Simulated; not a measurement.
Ideal-gas functions of `[OH][In]([OH])[Br]` at 400 K and 1 bar, from a frequency run at PBE0-D4/def2-TZVP.

Molar mass 228.74 g/mol, point group C2v (symmetry number 2), electronic degeneracy 1, moments of inertia 100.483, 396.741, 497.223 u Å². Harmonic wavenumbers (cm⁻¹, unscaled): 89, 124, 125, 212, 266, 280, 601, 616, 797, 844, 3882, 3883.

Use S(trans) = R[1.5 ln M + 2.5 ln T − 1.1517]; rotational temperatures θ = 24.2544 K / I; S(rot) = R[ln(√π/σ · √(T³/θAθBθC)) + 1.5]; for each mode x = 1.438777 ν̃/T, S = R[x/(eˣ − 1) − ln(1 − e⁻ˣ)] and H = RT x/(eˣ − 1); 1 cm⁻¹ = 0.0119627 kJ/mol; R = 8.31446 J/(mol·K).

Question: By hand: the entropy, in J/(mol·K).

Answer: Translation 182.7. Rotation: θ = 0.2414, 0.0611, 0.0488 K, giving 116.3. Vibration, mode by mode: 17.82, 15.10, 15.03, 10.77, 8.99, 8.60, 3.36, 3.22, 1.92, 1.68, 0.00, 0.00, in all 86.5. Electronic 0.0. Sum 385.5 J/(mol·K).

Question: By hand: H − E and G − E in kJ/mol, counted from the electronic energy.

Answer: Zero-point energy ½ × 11719 × 0.0119627 = 70.1; thermal vibration 17.1; translation, rotation and pV give 4 RT = 13.3. H − E = 100.5 kJ/mol, and G − E = 100.5 − 400 × 385.5/1000 = -53.7 kJ/mol.

Vibration gives 22 % of the entropy, 47.9 J/(mol·K) of it from the modes under 150 cm⁻¹: soft modes count most, and the harmonic formula is weakest for them. The sum counts one conformer and one mirror image; others add a mixing term.

Wall-clock times of runs on this molecule (6 atoms): PBE0-D4/def2-TZVP relaxation, 5.5 s; PBE0-D4/def2-TZVP vibrational analysis, 28 s. They ran on 4 threads of AMD EPYC 9R45. The hosts were shared with other jobs. The program was a development build.
